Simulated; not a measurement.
Someone proposes this structure and relaxes it. Al2Cl4, start arrangement: three ligands on one centre, atom Al1.

```xyz
6

Al    -0.3233     0.0000    -0.6111
Al    -0.3233     0.0000     1.8089
Cl     1.7722     0.0000    -1.3739
Cl    -1.3711     1.8148    -1.3739
Cl    -1.3711    -1.8148    -1.3739
Cl     1.6168     0.0000     2.9239
```
Charge 0, spin multiplicity 1.

The numbers are results of PBE0-D3(BJ)/def2-TZVP, restricted as run, not measurements.

After 19 energy evaluations the energy has fallen by 32.4 kcal/mol and the atoms rearrange to a network that is three-dimensional, 6 bonds (1 Al with 3 neighbours, 1 Al with 4 neighbours, 3 Cl with 1 neighbour, 1 Cl with 2 neighbours). Against the start: Newly counted as bonds: Al2–Cl3 (3.81 → 2.34 Å). The end point (Cs): minimum.

Final geometry:
```xyz
6

Al    -0.7762     0.0000    -0.7595
Al     0.4039     0.0000     1.4171
Cl     1.5897     0.0000    -0.5959
Cl    -1.4328     1.8090    -1.5740
Cl    -1.4328    -1.8090    -1.5740
Cl     1.6484     0.0000     3.0862
```

Another start of this set ends 8.59 kcal/mol lower at this level ([Cl][Al]([Cl])[Al]([Cl])[Cl]; D2d). Bonds are judged by distance (1.2 times the sum of covalent radii, 1.32 for bridging hydrogen, 1.5 where pieces are held stiffly; atoms across a flat four-ring of two O, N, S or halogen bridges, and doubly bridged s-block atoms, are not joined).
